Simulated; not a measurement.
Two isomers of C3H4BrF: A = `FC/C=C/Br`, B = `C/C(Br)=C\F`.

Calculated with an electronic-structure code (gas phase, PBE0-D4/def2-TZVP geometries, no zero-point term in ΔE). CBS: MP2 limit from def2 TZ/QZ plus the TZ coupled-cluster correction, frozen cores. Double bonds are as drawn, so ΔE can hold a change between cis and trans. DFT in def2-TZVPP. B3LYP here is the variant with VWN-RPA as its local correlation; programs differ in this. For Br outer-core shells are correlated without core-valence functions, which leaves a few kJ/mol of doubt a bond. Scalar relativity is left out up to krypton. Each species was taken in one conformer, which may not be the lowest.

(1) Which is lower in electronic energy at CCSD(T)/CBS, and by how much? (Estimate.)

(2) Give E(B) − E(A) in kcal/mol with B3LYP, ωB97M-V, CCSD(T)/def2-SVP, CCSD(T)/def2-TZVPP, BLYP-D4, HF/def2-TZVPP, r2SCAN-D4. (An estimate is asked.)

(3) Does the order hold for the free energy at 298.15 K (harmonic terms from PBE0-D4)? (Estimate.)

Largest T1 diagnostic: 0.010.

## Answers

(1) Computed: B, by 2.7 kcal/mol.

(2) The calculation gave: B3LYP -2.2, ωB97M-V -3.3, CCSD(T)/def2-SVP -4.4, CCSD(T)/def2-TZVPP -2.7, BLYP-D4 -3.0, HF/def2-TZVPP -0.5, r2SCAN-D4 -3.8. None reverses the order clearly.

(3) Computed: Yes: G(B) − G(A) = -2.8 kcal/mol, for one conformer each.

At CCSD(T), def2-SVP lies −1.7 kcal/mol from the extrapolated value and def2-TZVPP −0.0 kcal/mol. In def2-TZVPP, CCSD(T) changes the Hartree–Fock value by −2.2 kcal/mol (the triples alone add −0.4 kcal/mol) and MP2 changes it by −2.7 kcal/mol.

Wall times of runs on species here (9 atoms): BLYP-D4/def2-TZVPP single point (2 runs), 1.7 to 2.4 s each; CCSD(T)/def2-SVP single point (2 runs), 7 to 9 s each; wB97M-V/def2-TZVPP single point (2 runs), 8 to 11 s each; CCSD(T)/def2-TZVPP single point (2 runs), 2.2 to 3.1 min each. They ran on 4 threads of AMD EPYC 7B13 or Arm Neoverse V1 (where recorded). Some hosts were shared with other jobs. The program was a development build.
